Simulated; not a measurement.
Consider the redistribution: `[NH2][AlH][CH]=S` + `C#CB(C)CCl` → `C#[C][AlH][NH2]` + `CB(C=S)CCl`.

Gas-phase electronic energies from the program, PBE0-D4/def2-TZVP geometries. CCSD(T)/CBS adds triple-zeta CCSD(T) − MP2 to the extrapolated MP2 energy (def2 sets, frozen cores). DFT in def2-TZVPP. B3LYP here is the variant with VWN-RPA as its local correlation; programs differ in this. One conformer a species, not always the lowest.

```json
{"level": "r2SCAN-D4", "ΔE (kcal/mol)": "-7.0", "difference from CCSD(T)/CBS": "-0.9"}
{"level": "PBE0-D4", "ΔE (kcal/mol)": "-6.0", "difference from CCSD(T)/CBS": "0.1"}
{"level": "B3LYP-D4", "ΔE (kcal/mol)": "-5.8", "difference from CCSD(T)/CBS": "0.3"}
{"level": "ωB97M-V", "ΔE (kcal/mol)": "-5.9", "difference from CCSD(T)/CBS": "0.2"}
{"level": "B2PLYP", "ΔE (kcal/mol)": "-6.1", "difference from CCSD(T)/CBS": "0.0"}
{"level": "r2SCAN", "ΔE (kcal/mol)": "-6.9", "difference from CCSD(T)/CBS": "-0.8"}
{"level": "PBE0", "ΔE (kcal/mol)": "-5.8", "difference from CCSD(T)/CBS": "0.3"}
{"level": "HF/def2-TZVPP", "ΔE (kcal/mol)": "-6.2", "difference from CCSD(T)/CBS": "-0.1"}
{"level": "MP2/def2-TZVPP", "ΔE (kcal/mol)": "-6.8", "difference from CCSD(T)/CBS": "-0.7"}
{"level": "SCS-MP2/def2-TZVPP", "ΔE (kcal/mol)": "-6.4", "difference from CCSD(T)/CBS": "-0.3"}
{"level": "CCSD(T)/def2-TZVPP", "ΔE (kcal/mol)": "-6.5", "difference from CCSD(T)/CBS": "-0.4"}
{"level": "HF/def2-QZVPP", "ΔE (kcal/mol)": "-6.1", "difference from CCSD(T)/CBS": "0.0"}
{"level": "SCS-MP2/def2-QZVPP", "ΔE (kcal/mol)": "-6.2", "difference from CCSD(T)/CBS": "-0.1"}
{"level": "HF/CBS(def2)", "ΔE (kcal/mol)": "-6.0", "difference from CCSD(T)/CBS": "0.1"}
{"level": "MP2/CBS(def2)", "ΔE (kcal/mol)": "-6.5", "difference from CCSD(T)/CBS": "-0.4"}
{"level": "CCSD/CBS(def2)", "ΔE (kcal/mol)": "-5.9", "difference from CCSD(T)/CBS": "0.2"}
{"level": "CCSD(T)/CBS", "ΔE (kcal/mol)": "-6.1", "difference from CCSD(T)/CBS": "0"}
```

Largest T1 diagnostic among the species: 0.015.

CCSD(T)/CBS has its own doubt, a few kJ/mol and more with outer-core shells, so smaller differences from it don't rank the levels.

Wall-clock times of runs on species here (8 to 12 atoms): PBE0-D4/def2-TZVPP single point (4 runs), 1.9 to 4.8 s each; r2SCAN-D4/def2-TZVPP single point (4 runs), 3 to 7.5 s each; B97M-V/def2-TZVPP single point (3 runs), 5 to 13 s each; MP2/def2-QZVPP single point (4 runs), 14 to 40 s each; PBE0-D4/def2-TZVP relaxation (4 runs), 18 s to 3.1 min each; CCSD(T)/def2-TZVPP single point (4 runs), 23 s to 6.1 min each. They ran on 2 to 4 threads of various Arm Neoverse and Intel Xeon processors. The hosts were shared with other jobs. The program was a development build.
